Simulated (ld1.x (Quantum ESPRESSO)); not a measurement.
# einsteinium (Es): excitation energies, all-electron against TM

```json
{
 "Element": "Es",
 "Generator": "ld1.x (Quantum ESPRESSO) 7.5",
 "Type": "norm-conserving Troullier–Martins (Kleinman–Bylander form)",
 "Functional": "PBE",
 "Relativity": "scalar-relativistic",
 "Frozen core": "[Xe] 4f14",
 "Valence charge": "31",
 "Reference configuration": "5d10 5f11 6s2 6p6 6d0 7s1.75 7p0 (charge +0.25)",
 "Partial waves": "6p (bound): rc 1.45 bohr; 5d (bound): rc 1.40 bohr; 5f (bound): rc 1.15 bohr; 6s (bound): rc 1.45 bohr",
 "Local potential": "the s channel",
 "Core correction": "a·sin(br)/r model core inside 1.15 bohr"
}
```

Occupied shells without a wave of their own: 7s. They enter only through the test configuration that unscreens the potential, and ld1.x also counts them in the model core charge.

Energies are relative to the spin-unpolarised reference configuration 5d10 5f11 6s2 6p6 6d0 7s1.75 7p0; without spin polarisation the order of configurations can differ from experiment. Not all tests gave a result: 1 of 7 tests not solved or not reliable. Left out of the table: 5d10 5f11 6s2 6p6 6d0 7s1 7p1 (solver errors, printed error -14.3 eV).

ld1.x takes every shell without a wave as core, so the model core holds the 7s electrons as well and exchange and correlation see them twice. This cancels in the reference configuration, but the file is broken for other ones, and its errors say nothing about a proper core correction.

```
        valence configuration  charge  ΔE all-electron (eV)  error AE − PS (meV)
5d10 5f11 6s2 6p6 6d0 7s2 7p0       0                -1.161                  +16
5d10 5f11 6s2 6p6 6d0 7s1 7p0      +1                 5.502                 -157
5d10 5f11 6s2 6p6 6d0 7s0 7p0      +2                17.982                 -614
5d10 5f11 6s2 6p6 6d1 7s1 7p0       0                 2.212                 -407
5d10 5f10 6s2 6p6 6d1 7s1 7p0      +1                12.005                 -890
5d10 5f10 6s2 6p6 6d0 7s0 7p0      +3                44.330                 -860
```

Levels in the configuration 5d10 5f11 6s2 6p6 6d0 7s2 7p0:

| level | all-electron (eV) | pseudo (eV) |
| --- | --- | --- |
| 5d | -131.471 | -131.428 |
| 5f | -4.529 | -4.486 |
| 6s | -58.164 | -58.124 |
| 6p | -24.527 | -24.488 |
| 7s | -4.008 | -4.037 |

The calculation behind this needed 2.9 s of wall time on one thread (processor not recorded).
